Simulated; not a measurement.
```yaml
crystal:
  periodic: [false, false, false]
  atoms:
    - {symbol: Mo, position_ang: [0.558373, -0.271945, 1.843378]}
    - {symbol: O, position_ang: [-0.139433, -0.552884, 3.215936]}
    - {symbol: O, position_ang: [2.043953, 0.141628, 2.130649]}
    - {symbol: S, position_ang: [-1.651653, -0.241616, 0.657115]}
    - {symbol: C, position_ang: [-1.400527, 1.288730, 0.641860]}
    - {symbol: O, position_ang: [-2.244717, 2.031651, 0.168613]}
    - {symbol: C, position_ang: [-2.041872, 3.337303, 0.177086]}
    - {symbol: S, position_ang: [-0.023649, 1.855341, 1.232870]}
    - {symbol: H, position_ang: [-2.879299, 3.749197, -0.223790]}
    - {symbol: H, position_ang: [-1.904344, 3.671429, 1.131568]}
    - {symbol: H, position_ang: [-1.225709, 3.577340, -0.386551]}
    - {symbol: S, position_ang: [0.579515, -2.453151, 1.215525]}
    - {symbol: C, position_ang: [1.048980, -2.028351, -0.253307]}
    - {symbol: O, position_ang: [1.260358, -2.961667, -1.010427]}
    - {symbol: C, position_ang: [1.638209, -2.696311, -2.248439]}
    - {symbol: S, position_ang: [1.184713, -0.527559, -0.619573]}
    - {symbol: H, position_ang: [1.753882, -3.599123, -2.699333]}
    - {symbol: H, position_ang: [0.926473, -2.142432, -2.726075]}
    - {symbol: H, position_ang: [2.516757, -2.177573, -2.247087]}
basis:
  gaussian: {orbitals: def2-TZVP, fitting: {mean_field: def2-universal-jkfit}}
total_charge: 1
magnetization: {spin_polarized: true, initial_magnetization: 1}
hamiltonian: {xc: {name: HF}}
correlation: {method: rpa}
scf: {lower_state_search: off}
```

```sh
$ dft run in.yaml --threads 2 --pin off --events-out ev --progress --plain --max-ram 32768MiB --backend cuda --devices 0, --max-vram 18GiB
```

It prints (some lines left out):

```
Functional definition: HF
1483 factors; integrals over basis functions are off by at most 1.2e0 eV
mean field evaluation 1: about -57452.9392 eV, gradient 5.9e1 eV
mean field evaluation 2: about -57447.4903 eV, gradient 7.7e1 eV
mean field evaluation 4: about -57466.2293 eV, gradient 4.2e0 eV
mean field evaluation 8: about -57466.4361 eV, gradient 4.7e-1 eV
mean field evaluation 16: about -57466.8621 eV, gradient 1.9e0 eV
mean field -57467.00815850 eV, -2111.8735972877 hartree, gradient 2.4e-6 eV, S^2 0.893971; 0 other end points of the search recorded, 0 dependent functions left out
28 core orbitals not correlated: weight in the atoms' cores, before any rotation towards them, 1.000 or more for the frozen orbitals, at most 0.000 for the correlated occupied ones
reference -57467.00815850 eV, -2111.8735972877 hartree; 42, 41 occupied and 402, 403 virtual orbitals, 1483 factors
Total energy: -57548.61166601 eV, -2114.8724708759 hartree
Checks for a lower state left out: stability, starts, cluster_reference, orbital_swaps, neighbouring_geometries, increment
```

Hardware: 2 threads of AMD EPYC 7R13 on a shared host and a share (18 GiB) of an NVIDIA H100 80GB HBM3. Wall time 12 s, peak host memory 2 GiB.

In the def2 sets Mo takes a core potential; there is no spin–orbit coupling. Correlated methods freeze 28 core orbitals; core or outer-core shells of Mo are correlated, in sets that lack core-valence functions. The charge 1 doublet is spin-contaminated (final ⟨S²⟩ up to 0.89, 0.75 for a pure state).
